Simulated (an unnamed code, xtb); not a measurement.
**C8H7B: which of two isomers lies lower**

We compare X, `C#CB1C=CC=CC=C1`, a singlet, with Y, `Bc1ccccc1C#C`, a singlet. Both are isolated molecules in the gas phase, relaxed with B3LYP-D3(BJ)/def2-SVP; the shapes shown needn't be the lowest conformers.

X (Å):

```yaml
atoms:
  - { symbol: C, position_ang: [-1.6141, -3.8466, 2.0843] }
  - { symbol: C, position_ang: [-0.9328, -2.9243, 1.6687] }
  - { symbol: C, position_ang: [-0.4088, -0.3418, 1.6168] }
  - { symbol: C, position_ang: [0.2066, 0.8446, 1.2908] }
  - { symbol: C, position_ang: [1.3180, 1.0788, 0.4294] }
  - { symbol: C, position_ang: [2.0722, 0.1909, -0.3042] }
  - { symbol: C, position_ang: [1.9652, -1.2259, -0.4200] }
  - { symbol: C, position_ang: [1.0712, -2.0842, 0.1771] }
  - { symbol: B, position_ang: [-0.0733, -1.7607, 1.1439] }
  - { symbol: H, position_ang: [-2.2141, -4.6588, 2.4503] }
  - { symbol: H, position_ang: [-1.2518, -0.2354, 2.3106] }
  - { symbol: H, position_ang: [-0.1967, 1.7579, 1.7458] }
  - { symbol: H, position_ang: [1.6145, 2.1292, 0.3405] }
  - { symbol: H, position_ang: [2.8810, 0.6381, -0.8915] }
  - { symbol: H, position_ang: [2.7150, -1.6701, -1.0866] }
  - { symbol: H, position_ang: [1.2144, -3.1389, -0.0885] }
```

Y (Å):

```xyz
16

C     0.2391   -1.4543    1.4027
C    -0.6158   -0.4829    1.9677
C    -0.7548    0.7929    1.4236
C    -0.0259    1.1313    0.2790
C     0.8306    0.2027   -0.3124
C     0.9743   -1.0865    0.2330
C     1.8676   -1.9977   -0.4162
C     2.6350   -2.7349   -1.0000
B     0.3389   -2.8444    2.0629
H    -0.3202   -3.0670    3.0502
H     1.0525   -3.7054    1.6205
H    -1.1832   -0.7510    2.8624
H    -1.4253    1.5215    1.8847
H    -0.1243    2.1281   -0.1584
H     1.3983    0.4683   -1.2058
H     3.3103   -3.3995   -1.5044
```

Energies in hartree; the thermal terms are from GFN2-xTB frequencies at re-optimised GFN2-xTB minima (ideal gas, soft modes damped towards free rotors, one conformer each, 298.15 K, 1 atm) and include the zero-point energy:

|  | X | Y |
| --- | --- | --- |
| E, CCSD(T)/def2-SVP | −332.599942 | −332.594688 |
| E, MP2/def2-SVP | −332.489438 | −332.488769 |
| E, MP2/def2-TZVPP | −333.080866 | −333.079159 |
| zero-point energy | 0.119823 | 0.116372 |
| H(298 K) − E | 0.129260 | 0.125958 |
| G(298 K) − E | 0.087301 | 0.083458 |

Correct the CCSD(T) difference for the basis set by the MP2 change, then work out ΔE, ΔE₀, ΔH and ΔG for X → Y in kcal/mol (1 Eh = 627.51 kcal/mol) and the equilibrium ratio [Y]/[X].

1. Differences Y − X: CCSD(T) +0.005254, MP2 in the small set +0.000669, MP2 in the large set +0.001707 Eh.
2. ΔE = +0.005254 + (+0.001707 − (+0.000669)) = +0.006292 Eh = +3.95 kcal/mol.
3. ΔE₀ = ΔE + ΔZPE = +0.006292 + (−0.003451) Eh = +1.78 kcal/mol.
4. ΔH = ΔE + (−0.003302) Eh = +1.88 kcal/mol.
5. ΔG = ΔE + (−0.003843) Eh = +1.54 kcal/mol, so ΔS = (ΔH − ΔG)/T = +4.8 J/(mol K).
6. kT = 0.9442 mEh, so K = [Y]/[X] = exp(−ΔG/kT) = exp(−2.59) ≈ 0.075.

Structure X is favoured at this temperature. An error of 1 kcal/mol in ΔG would change K by a factor of 5.4. MP2/def2-SVP found them nearly level. GFN2-xTB, HF/STO-3G gave ΔE the other sign. Mirror images and further conformers aren't counted.

As drawn, Y has 6 C∷C, 2 B–H in place of 2 C–B, 3 C=C, 1 C–C, 2 C–H (∷ is an aromatic bond). Structure X has a 7-membered ring, Y a 6-membered ring (with an aromatic ring).

Other levels gave ΔE = −28.7 (GFN2-xTB); −7.6 (HF/STO-3G, GFN2-xTB geometries); +5.6 (r2SCAN-D4/def2-SVP, GFN2-xTB geometries); +4.9 (B3LYP-D3(BJ)/def2-SVP); +0.6 (HF/def2-SVP); +0.4 (MP2/def2-SVP); +3.3 (CCSD(T)/def2-SVP) kcal/mol. The correlated steps freeze 9 core orbitals. Programs: unnamed code, xtb 6.7.1.

Wall-clock times with 16 atoms in the input: unnamed code (10 runs), 0.24 to 60 s each. They ran on 4 threads of Arm Neoverse V1. The hosts were shared with other jobs. The unnamed code was a development build.
